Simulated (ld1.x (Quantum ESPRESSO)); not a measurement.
# How hard is this Th TM potential?

```
Element                 : Th
Generator               : ld1.x (Quantum ESPRESSO) 7.5
Type                    : norm-conserving Troullier–Martins (Kleinman–Bylander form)
Functional              : PBEsol
Relativity              : scalar-relativistic
Frozen core             : [Xe] 4f14 5d10
Valence charge          : 12
Reference configuration : 5f0 6s2 6p6 6d2 7s2 7p0
Partial waves           : 6s (bound): rc 1.95 bohr; 6p (bound): rc 2.30 bohr; 6d (bound): rc 4.10 bohr; 5f (bound, empty): rc 1.55 bohr
Local potential         : all-electron potential smoothed inside 2.15 bohr (lloc = -1)
Core correction         : none
```

Occupied shells without a wave of their own: 7s. They enter only through the test configuration that unscreens the potential.

The pseudo-atom Hamiltonian at the reference potential is diagonalised in spherical Bessel functions j_l(qr) that vanish at 20 bohr, with q² up to the cutoff. All-electron valence levels (Ry): 6s -3.3777, 7s -0.3269, 6p -1.7161, 7p -0.0903, 6d -0.2280, 5f -0.2821.

Q: How do the lowest levels (Ry) of each channel move with the cutoff, and are there ghosts?

A:

```tsv
cutoff (Ry)	s #1	s #2	p #1	p #2	d #1	d #2	f #1	f #2	Σ f·Δε (mRy)
8	-3.1623	-0.3195	-1.6832	-0.0914	-0.2261	0.0501	0.0959	0.1978	677.8
15	-3.3384	-0.3318	-1.7041	-0.0924	-0.2280	0.0500	0.0956	0.1943	171.6
25	-3.3607	-0.3339	-1.7148	-0.0927	-0.2280	0.0500	0.0951	0.1857	58.5
45	-3.3767	-0.3418	-1.7161	-0.0930	-0.2280	0.0500	-0.0484	0.0979	3.0
60	-3.3771	-0.3420	-1.7161	-0.0930	-0.2280	0.0500	-0.2069	0.0970	1.7
90	-3.3777	-0.3421	-1.7161	-0.0930	-0.2280	0.0500	-0.2801	0.0969	0.1
400	-3.3777	-0.3422	-1.7161	-0.0930	-0.2280	0.0500	-0.2821	0.0969	0.0
```

Result: no extra level below or beside the all-electron valence levels (s, p, d, f tested); 10 mRy is reached at 40 Ry and 1 mRy at 70 Ry.

The cutoffs count occupied waves only; the empty 5f level needs 80 Ry at the loose tolerance. Its largest configuration-test error is -1238 meV.

Timing: the run behind this took 5.5 s of wall time on one thread (processor not recorded).
